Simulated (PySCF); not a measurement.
Compound: SnMe(NCO)3, C4H3N3O3Sn.
Z-matrix (Å and degrees, PBE0-D3(BJ)/def2-SVP geometry), rows numbered from 1:
```
Sn
C   1  2.1026
H   2  1.0973  1  109.02
H   2  1.0975  1  108.76  3  -120.15
H   2  1.0976  1  108.73  3   120.04
N   1  2.0070  2  111.55  3   176.19
C   6  1.2051  1  150.69  2   166.96
O   7  1.1668  6  176.96  1  -177.53
N   1  2.0116  2  112.25  3    56.32
C   9  1.2068  1  146.61  2  -167.02
O  10  1.1666  9  176.87  1   177.14
N   1  2.0114  2  112.62  3   -64.18
C  12  1.2063  1  147.70  2   156.44
O  13  1.1666 12  176.95  1  -176.46
```

The closed-shell ground state was solved at several levels (PySCF, density fitting, gas phase). Atoms past krypton carry effective core potentials; spin–orbit coupling is left out.

```tsv
level	basis functions	total energy (Eh)	HOMO (eV)	LUMO (eV)	gap (eV)	dipole (D)
B3LYP/pcSseg-1 (def2-TZVP on Sn)	235	-758.5872	-8.47	-1.86	6.61	5.60
CAM-B3LYP/def2-SVPD	265	-757.9221	-10.19	-0.48	9.71	5.87
```

(1) Estimate the row for PBE0/pcSseg-1 (def2-TZVP on Sn), a basis of 235 functions; the other rows only guide the guess.

(2) Over all these levels, which gives the widest orbital gap and which the narrowest?

(3) How far do the dipole and the HOMO energy spread over the levels?

Answers

(1) Total energy -757.9116 Eh, HOMO -8.76 eV, LUMO -1.58 eV, gap 7.18 eV, dipole 5.56 D.

(2) CAM-B3LYP/def2-SVPD (range-separated hybrid) has the widest, 9.71 eV, and B3LYP/pcSseg-1 (def2-TZVP on Sn) (global hybrid, 20 % exact exchange) the narrowest, 6.61 eV. Functional and basis both differ between the two, so the spread mixes both effects.

(3) The dipole runs from 5.56 to 5.87 D (mean 5.68 D) and the HOMO from -10.19 to -8.47 eV.

One conformer stands for the species.

Wall time of the runs with 14 atoms in the input: B3LYP/pcSseg-1 Sn:def2-TZVP NMR shielding, 95 s; PBE0/pcSseg-1 Sn:def2-TZVP NMR shielding, 2.3 min; TDDFT CAM-B3LYP/def2-SVPD, 21 min. They ran on one thread of AMD EPYC. The times give a sense of scale, and aren't a controlled comparison. The hosts were shared with other jobs.
